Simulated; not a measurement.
Species: the dubnium ion Db2+. Configuration: [Rn] 5f14 6d2 7d1 (not the ground configuration). Method: Dirac Kohn-Sham, LDA (Slater exchange, Perdew-Wang correlation), spin-unpolarised, spherical densities, point nucleus; open shells fill j = l - 1/2 first; computed with a radial shooting solver on a logarithmic mesh with Libxc functionals.

Unscreened Slater integrals over Kohn-Sham orbitals (hartree). Large and small components are both included. Empty in this configuration: 6d5/2.

F0(7d3/2,7d3/2): 0.16773
F2(7d3/2,7d3/2): 0.092052
F0(7d3/2,6d3/2): 0.21142
F2(7d3/2,6d3/2): 0.053505
G0(7d3/2,6d3/2): 0.012812
G2(7d3/2,6d3/2): 0.017033
F0(7d3/2,5f7/2): 0.22533
F2(7d3/2,5f7/2): 0.026621
G3(7d3/2,5f7/2): 0.0079307
G5(7d3/2,5f7/2): 0.0063484
F0(7d3/2,5f5/2): 0.22562
F2(7d3/2,5f5/2): 0.025845
G1(7d3/2,5f5/2): 0.0083918
G3(7d3/2,5f5/2): 0.0075056
F0(7d3/2,6d5/2): 0.20997
F2(7d3/2,6d5/2): 0.055944
G2(7d3/2,6d5/2): 0.017163
G4(7d3/2,6d5/2): 0.014409
F0(6d3/2,6d3/2): 0.44340
F2(6d3/2,6d3/2): 0.23643
F0(6d3/2,5f7/2): 0.55107
F2(6d3/2,5f7/2): 0.17083
G3(6d3/2,5f7/2): 0.064193
G5(6d3/2,5f7/2): 0.049397
F0(6d3/2,5f5/2): 0.55306
F2(6d3/2,5f5/2): 0.16635
G1(6d3/2,5f5/2): 0.073576
G3(6d3/2,5f5/2): 0.059544
F0(6d3/2,6d5/2): 0.43092
F2(6d3/2,6d5/2): 0.22927
G2(6d3/2,6d5/2): 0.22846
G4(6d3/2,6d5/2): 0.15234
F0(5f7/2,5f7/2): 0.99458
F2(5f7/2,5f7/2): 0.49713
F4(5f7/2,5f7/2): 0.32685
F6(5f7/2,5f7/2): 0.24099
F0(5f7/2,5f5/2): 1.0085
F2(5f7/2,5f5/2): 0.50422
F4(5f7/2,5f5/2): 0.33168
G2(5f7/2,5f5/2): 0.50309
G4(5f7/2,5f5/2): 0.33107
G6(5f7/2,5f5/2): 0.24421
F0(5f7/2,6d5/2): 0.52472
F2(5f7/2,6d5/2): 0.15328
F4(5f7/2,6d5/2): 0.076552
G1(5f7/2,6d5/2): 0.065840
G3(5f7/2,6d5/2): 0.053645
G5(5f7/2,6d5/2): 0.041630
F0(5f5/2,5f5/2): 1.0231
F2(5f5/2,5f5/2): 0.51211
F4(5f5/2,5f5/2): 0.33719
F0(5f5/2,6d5/2): 0.52643
F2(5f5/2,6d5/2): 0.14903
F4(5f5/2,6d5/2): 0.073244
G1(5f5/2,6d5/2): 0.059505
G3(5f5/2,6d5/2): 0.049601
G5(5f5/2,6d5/2): 0.038783
F0(6d5/2,6d5/2): 0.41965
F2(6d5/2,6d5/2): 0.22394
F4(6d5/2,6d5/2): 0.14924

Run time: the run behind this needed 0.17 s (wall time) on one thread (processor not recorded).
